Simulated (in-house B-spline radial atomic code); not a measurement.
The numbers below are computed, except where a source is named.
# C6 from the polarisability at imaginary frequency: neutral radium

CAM-B3LYP linear response of the closed shell [Rn] 7s2, from an all-electron radial atomic-structure program (B-spline basis); scalar-relativistic (spin-free one-electron X2C), finite nucleus, no spin-orbit coupling; shells from n = 5 respond.

The dispersion coefficient of two like species is C6 = (3/π) ∫ α(iu)² du from 0 to ∞.

```
u (hartree)  α(iu) (bohr³)
          0          237.1
       0.03          218.3
       0.07          162.9
       0.12          104.7
        0.2          57.75
        0.3          34.47
       0.45          20.91
        0.7          12.29
          1          7.865
        1.5          4.588
        2.5          2.254
          5         0.7999
```

Problem. Fit one oscillator, α(iu) = α(0)/(1 + u²/ω²), through u = 0.2 and estimate C6.

Solution. From α(0)/α(iu) − 1 = 237.1/57.75 − 1 = 3.1056, ω = u/√3.1056 = 0.1135 hartree (3.1 eV). London's formula gives C6 = (3/4) α(0)² ω = 0.75 × 237.1² × 0.1135 = 4785 hartree·bohr⁶, and the oscillator holds f = α(0) ω² = 3.05 electrons, of a sum of oscillator strengths of 31.0.

Problem. How does that compare with the full integral?

Solution. The program's quadrature over all excitations gives C6 = 4668, so the single oscillator is off by +2.5 %. At the last point the fit gives α = 0.122 against 0.8: higher excitations, and deeper shells where there are any, keep the true curve higher at large u.

Cost: the calculation behind this took 6.3 s of wall time on one thread of Arm Neoverse N1. The host was shared with other jobs.
